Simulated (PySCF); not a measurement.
C5H12BO3 (SMILES [CH2]OB(OCC)OCC), doublet, at a GFN2-xTB geometry; HF/STO-3G run with PySCF.

Starting point, a job that works:

Input for PySCF:
```python
from pyscf import gto, scf

mol = gto.M(
    atom='''
C    -1.03860759    1.91419682   -0.31567996
O     0.08360885    1.15555103   -0.21099941
B     0.16433080   -0.19085505    0.08112936
O    -0.84249619   -1.08808423   -0.04347704
C    -2.15255182   -0.80219006   -0.48384119
C    -3.14863721   -0.91003125    0.66545088
O     1.35424095   -0.70729493    0.47196496
C     2.51842351    0.08727200    0.60970967
C     3.19776692    0.33070359   -0.73294727
H    -0.94254242    2.75033820   -0.98649515
H    -1.67756914    1.99470746    0.54920480
H    -2.18804327    0.21363643   -0.91784588
H    -2.39126407   -1.53617266   -1.26196574
H    -2.91693798   -0.17737960    1.43467962
H    -3.09613747   -1.90117913    1.10776057
H    -4.15602718   -0.73392545    0.29805269
H     2.26380272    1.04683893    1.07499839
H     3.18175628   -0.47177334    1.27714326
H     2.53240319    0.89213664   -1.38339001
H     3.43240031   -0.61839350   -1.20752078
H     4.11531342    0.89435972   -0.58632963
''',
    basis='sto-3g',
    spin=1,
    verbose=4,
)

mf = scf.UHF(mol)
mf.kernel()
mf.analyze()
```

It converges to -440.04332 Eh.

Edit:
```diff
 mf = scf.UHF(mol)
+mf.max_cycle = 3
 mf.kernel()
```

Task: What happens when this is run?

Result: max_cycle is too small for the SCF. The run doesn't converge: `SCF not converged.`.

Edit:
```diff
 mf = scf.UHF(mol)
-mf.kernel()
-mf.analyze()
+mf.kernel
+print('E =', mf.e_tot)
```

Task: Predict the outcome of the edited job.

Result: mf.kernel was named but not called. No SCF is run; the script ends without an error and prints an energy of 0.

Edit:
```diff
     basis='sto-3g',
-    spin=1,
+    spin=2,
 )
```

Task: Predict the outcome of the edited job.

Result: spin was given the multiplicity 2S+1, but PySCF reads 2S. The program stops before any SCF cycle: `RuntimeError: Electron number 71 and spin 2 are not consistent`.
